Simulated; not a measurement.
Consider the formal exchange of groups at the Al–Si bond: `C[O][AlH][SiH2]S` + `COCCO` → `C[O][AlH][O]C` + `OCC[SiH2]S`.

Computed with an electronic-structure code on PBE0-D4/def2-TZVP structures; ΔE is electronic, products minus reactants. CBS: MP2 limit from def2 TZ/QZ plus the TZ coupled-cluster correction, frozen cores. DFT in def2-TZVPP. B3LYP here is the variant with VWN-RPA as its local correlation; programs differ in this. One conformer a species, not always the lowest.

```tsv
level	ΔE (kJ/mol)
PBE0-D4	-175.5
B3LYP-D4	-190.4
B2PLYP	-194.2
PBE	-165.8
B3LYP	-186.1
SCS-MP2/def2-TZVPP	-201.5
SCS-MP2/def2-QZVPP	-203.7
MP2/CBS(def2)	-208.5
```

Problem. What does CCSD(T)/CBS give? (An estimate is asked.)

Solution. The calculation gave: -192.6 kJ/mol. The listed levels differ from it by 17.1, 2.2, -1.6, 26.8, 6.5, -8.9, -11.1, -15.9 kJ/mol.

Largest T1 diagnostic among the species: 0.013.

From PBE to PBE0 (25 % exact exchange), in def2-TZVPP and without D4, ΔE moves by −7.3 kJ/mol. The D4 term adds −4.3 kJ/mol with B3LYP and −2.4 kJ/mol with PBE0; it sums over pairs of atoms, weighted by their polarisabilities, and B3LYP, whose exchange is more repulsive, gets the larger term.

CCSD(T)/CBS has its own doubt, a few kJ/mol and more with outer-core shells, so smaller differences from it don't rank the levels.

Wall times of runs on species here (12 to 13 atoms): PBE0-D4/def2-TZVPP single point (4 runs), 2.4 to 5.5 s each on 2 to 4 threads; PBE0-D4/def2-TZVP vibrational analysis (2 runs), 2.3 to 3.9 min each on 4 threads. They ran on various AMD EPYC and Arm Neoverse processors. The hosts were shared, so the times are rough. The program was a development build.
